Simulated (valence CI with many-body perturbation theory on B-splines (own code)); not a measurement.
**Rg⁷⁸⁺: key properties**

Level of theory: valence CI with perturbative core correlation (CI+MBPT): five valence electrons over a frozen Dirac-Fock core [Ar] 3d10, radial functions for each j: 9 s, 9 p, 8 d, 6 f, 3 g, 1 h, with the one-electron correlation potential Σ1, the two-electron term Σ2, the three-electron term Σ3, Breit, model QED; selected CI, second order for the rest (own B-spline code, finite nucleus).

No measured spectrum was set against this ion. As an estimate, large intervals hold to a few tenths of a per cent, small ones and those within an open d or f shell to about a per cent. Among the levels kept, up to 610 cm⁻¹ of a level comes from second order outside the variational space, and about a tenth of that is noise between levels of different J, which matters for small intervals. The start configuration was taken from a lighter ion of the sequence.

Levels are named by their leading jj configuration (3d3/2^4 stands for four electrons in 3d with j = 3/2), which in mixed levels can hold well under half, so a name can repeat and another be missing.

Rates and lifetimes use the calculated energies. Strong lines usually hold to 10 to 20 %, long lifetimes can be off by a factor of two.

Question: What is the ground level?

Answer: (4s^2 4p1/2^2 4p3/2) J=3/2, composition 49 % 4s2.4p3 2P° + 28 % 4s2.4p3 2D° + 23 % 4s2.4p3 4S°, g = 1.325.

Question: What is the ionisation energy?

Answer: 6436.9 eV.

Question: Where does the other parity begin?

Answer: At (4s^2 4p1/2^2 4d3/2) J=3/2, 21.67 Ry.

Question: What are the static dipole polarisabilities of the lowest levels?

Answer: (4s^2 4p1/2^2 4p3/2) J=3/2 0.00321 (tensor 9.5e-05) bohr³, of which the core gives 0.000283.

Question: How well does LS coupling describe the low levels?

Answer: Among the lowest 20 levels the leading LS term, summed over configurations, holds 55 % on average. For single configurations the figures are 55 % in LS and 98 % in jj coupling. Terms mix most in the J = 5/2 level at 34.64 Ry, where the leading one holds 37 %.

Timing: the run behind this took 4.2 min of wall time on one thread of Arm Neoverse V1. The host was shared with other jobs.
